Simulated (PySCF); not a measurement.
SeCl2, SMILES Cl[Se]Cl. Heavy atoms are numbered as in [Se:1]([Cl:2])[Cl:3].

Geometry: PBE0-D3(BJ)/def2-TZVP. The isomer is the one that the SMILES or the coordinates give; other isomers of the formula were not compared.

All values below come from CAM-B3LYP/def2-TZVPD (PySCF).

Mulliken values depend strongly on the basis, most of all with diffuse functions as here. Atomic charges (e), one atom of each kind:

| atom | meta-Löwdin | IAO | Mulliken |
|---|---|---|---|
| Se1 | (withheld) | 0.39 | 0.35 |
| Cl2 | (withheld) | -0.20 | -0.17 |

Q: Some entries are withheld; supply them. (An estimate is asked for; the answer gives what the named calculation found.)

A: 
- Se1, meta-Löwdin: 0.38
- Cl2, meta-Löwdin: -0.19
